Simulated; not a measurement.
Consider the cleavage of the B–Si bond: `B[Si](F)(F)[SiH3]` + `CN[SiH3]` → `BN(C)[SiH3]` + `F[SiH](F)[SiH3]`.

Computed with an electronic-structure code on PBE0-D4/def2-TZVP structures; ΔE is electronic, products minus reactants. CCSD(T)/CBS is the MP2 limit (def2-TZVPP, def2-QZVPP) plus CCSD(T) − MP2 in def2-TZVPP, frozen cores. DFT in def2-TZVPP.

`B[Si](F)(F)[SiH3]`:

Cartesian coordinates in Å:
```
B -0.812 0.311 -1.813
Si -0.860 0.143 0.188
F -1.403 1.484 0.873
F -1.868 -1.010 0.653
Si 1.267 -0.332 1.095
H -0.917 -0.655 -2.509
H -0.569 1.358 -2.333
H 2.226 0.736 0.707
H 1.177 -0.404 2.577
H 1.758 -1.631 0.563
```

`CN[SiH3]`:

Z-matrix (Å, degrees):
```
C
N 1 1.447
H 1 1.093 2 109.5
H 1 1.094 2 110.9 3 -117.8
H 1 1.098 2 113.8 3 120.2
Si 2 1.716 1 123.0 3 -36.9
H 2 1.007 1 113.6 3 170.5
H 6 1.486 2 107.4 1 175.3
H 6 1.488 2 108.6 1 55.3
H 6 1.496 2 115.3 1 -64.3
```

`BN(C)[SiH3]`:

Cartesian coordinates in Å:
```
B -1.162 -0.268 -1.128
N -0.234 -0.047 -0.110
C -0.621 -0.036 1.296
Si 1.464 0.233 -0.434
H -0.793 -0.267 -2.267
H -2.313 -0.454 -0.843
H -1.691 -0.220 1.385
H -0.087 -0.809 1.858
H -0.395 0.930 1.759
H 1.860 1.555 0.122
H 1.697 0.190 -1.894
H 2.275 -0.806 0.257
```

`F[SiH](F)[SiH3]`:

Z-matrix (Å, degrees):
```
Si
F 1 1.593
Si 1 2.342 2 109.5
F 1 1.593 2 107.0 3 118.6
H 1 1.482 2 107.3 3 -126.5
H 3 1.486 1 109.0 2 178.9
H 3 1.485 1 110.0 2 58.5
H 3 1.486 1 109.1 2 -61.9
```

| level | ΔE (eV) |
| --- | --- |
| LDA (SPW92) | -1.94 |
| B97M-V | -1.77 |
| BLYP | -1.80 |
| CCSD(T)/def2-SVP | -2.00 |

Task: What does CCSD(T)/CBS give? (Estimate.)

Result: The calculation gave: -1.85 eV. The listed levels differ from it by -0.09, 0.08, 0.05, -0.15 eV.

Largest T1 diagnostic among the species: 0.013.

At CCSD(T), def2-SVP lies −0.14 eV from the extrapolated value and def2-TZVPP −0.02 eV. In def2-TZVPP, CCSD(T) changes the Hartree–Fock value by −0.12 eV (the triples alone add −0.03 eV) and MP2 changes it by −0.21 eV. Leaving LDA and LC-ωPBE aside and taking each functional with its dispersion term where it has one, the values, not all of them listed here, spread over 0.11 eV, from B2PLYP to revPBE-D4. LDA lies −0.17 eV from PBE without D4.

CCSD(T)/CBS has its own doubt, a few kJ/mol and more with outer-core shells, so smaller differences from it don't rank the levels.

Wall-clock times of runs on species here (8 to 12 atoms): LC-wPBE/def2-TZVPP single point, 2.6 s on 4 threads; PBE-D4/def2-TZVPP single point (4 runs), 2.4 to 4.6 s each on 2 to 4 threads; PBE0-D4/def2-TZVPP single point (4 runs), 2.9 to 5.5 s each on 2 to 4 threads; B97M-V/def2-TZVPP single point (4 runs), 10 to 18 s each on 2 to 4 threads; PBE0-D4/def2-TZVP relaxation (4 runs), 18 to 52 s each on 2 to 4 threads; PBE0-D4/def2-TZVP vibrational analysis (4 runs), 1.9 to 3.8 min each on 2 to 4 threads. The processor was Arm Neoverse V2 (where recorded). Some hosts were shared with other jobs. The program was a development build.
